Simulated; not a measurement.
Program: an electronic-structure code. Geometries: PBE0-D4/def2-TZVP. ΔE: electronic, gas phase. CBS: MP2 limit from def2 TZ/QZ plus the TZ coupled-cluster correction, frozen cores. This one scheme is used for every species. DFT in def2-TZVPP. One conformer a species, not always the lowest.

Reaction (substitution at a C–N bond): `CC(N)=O` + `O[Si](F)(Cl)Cl` → `CC(=O)O[Si](F)(Cl)Cl` + NH₃

CCSD(T)/CBS gives +19.1 kJ/mol.

(1) Another level gave +22.3 kJ/mol. Which?
A. RPA@PBE/def2-TZVPP
B. PBE0/def2-TZVPP
C. CCSD/def2-TZVPP
D. revPBE-D4/def2-TZVPP

Largest T1 diagnostic among the species: 0.014.

## Answers

(1) D. revPBE-D4 22.3, PBE0 30.9, RPA@PBE/def2-TZVPP 12.4, CCSD/def2-TZVPP 18.2 kJ/mol.

In def2-TZVPP, CCSD(T) changes the Hartree–Fock value by −8.7 kJ/mol (the triples alone add −2.0 kJ/mol) and MP2 changes it by −5.1 kJ/mol. The D4 term adds −7.9 kJ/mol with B3LYP and −4.9 kJ/mol with PBE0; it sums over pairs of atoms, weighted by their polarisabilities, and B3LYP, whose exchange is more repulsive, gets the larger term.

B3LYP here is the variant with VWN-RPA as its local correlation; programs differ in this.

CCSD(T)/CBS has its own doubt, a few kJ/mol and more with outer-core shells, so smaller differences from it don't rank the levels.

Wall times of runs on species here: PBE0-D4/def2-TZVP vibrational analysis (4 runs), 7.5 s to 2.8 min each. They ran on 2 to 4 threads of AMD EPYC 7R13 or Arm Neoverse V1 (where recorded), plus one NVIDIA H100 GPU for one of the runs. Some shared hosts and GPUs; development build.
